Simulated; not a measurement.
Hg II, configuration [Xe] 4f14 5d10 5f1 (not the ground configuration). Calculated with a radial shooting solver on a logarithmic mesh with Libxc functionals: scalar-relativistic Kohn-Sham, LDA (Slater exchange, VWN5 correlation), spin-polarised, spherical densities, point nucleus; open shells are filled with parallel spins first (spin-orbit coupling, left out, can overturn this in heavy ions).

Normalised radial functions P(r) = r R(r), r in bohr:

```
   r/bohr * 5d down, o 6s up, + 5f up (the largest magnitude, 0.908, reaches the edge; | marks zero, & curves that meet)
 0.004052                             & o
 0.006707                             & o
   0.0111                             & o
  0.01853                             &*
  0.03067                           o + *
  0.05117                          o  +    *
  0.08471                             +o       *
   0.1413                             +    o *
    0.234                       *  o  +
   0.3873                 *      o    +
   0.6462                             +        *o
     1.07                            +o                          *
    1.785        o                  + |                   *
    2.955            o            +   |     *
     4.93                     +    o  |*
    8.161                  +          &
    13.51                        +    &
    22.54                             &
```

5d down: eigenvalue -25.420 eV, 2 radial nodes at r = 0.189, 0.547 bohr, <r> = 1.44 bohr, 90 % of the charge inside 2.22 bohr. 6s up (empty): eigenvalue -20.215 eV, 5 radial nodes at r = 0.0194, 0.0781, 0.201, 0.455, 1.07 bohr, <r> = 2.38 bohr, 90 % of the charge inside 3.44 bohr. 5f up: eigenvalue -2.586 eV, 1 radial node at r = 0.667 bohr, <r> = 8.36 bohr, 90 % of the charge inside 12.1 bohr.

The calculation behind this took 0.27 s (wall time) on one thread (processor not recorded).
